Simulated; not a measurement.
Results of a calculation; reference values are marked as such.
Fr+, 86 electrons, occupied as [Rn] (the NIST ground configuration). Level of theory: scalar-relativistic Kohn-Sham, r2SCAN, spin-polarised, spherical densities, finite nucleus; meta-GGA in the generalised Kohn-Sham scheme; Fermi nuclear charge, rms radius 5.6951 fm (a radial shooting solver on a logarithmic mesh with Libxc functionals). Some entries of the table are withheld. Estimate them.

| orbital | occ. | eigenvalue (eV) | <r^2> (bohr^2) |
|---|---|---|---|
| 1s | 2 | -101433.5 | 0.0003057 |
| 2s | 2 | -18594.61 | 0.004599 |
| 2p | 6 | -15722.12 | 0.004006 |
| 3s | 2 | -4604.239 | 0.02944 |
| 3p | 6 | -3791.462 | 0.03100 |
| 3d | 10 | -3022.160 | 0.02577 |
| 4s | 2 | -1125.938 | 0.1382 |
| 4p | 6 | (1) | 0.1594 |
| 4d | 10 | (2) | 0.1763 |
| 4f | 14 | -251.9809 | 0.1865 |
| 5s | 2 | -230.7000 | 0.6322 |
| 5p | 6 | -151.9516 | 0.8086 |
| 5d | 10 | -64.1520 | 1.223 |
| 6s | 2 | -34.4698 | 3.533 |
| 6p | 6 | -17.8159 | 5.612 |

Answer. 
(1) 4p eigenvalue (eV): -858.8572
(2) 4d eigenvalue (eV): -567.5876

The run behind this needed 0.23 s (wall time) on one thread (processor not recorded).
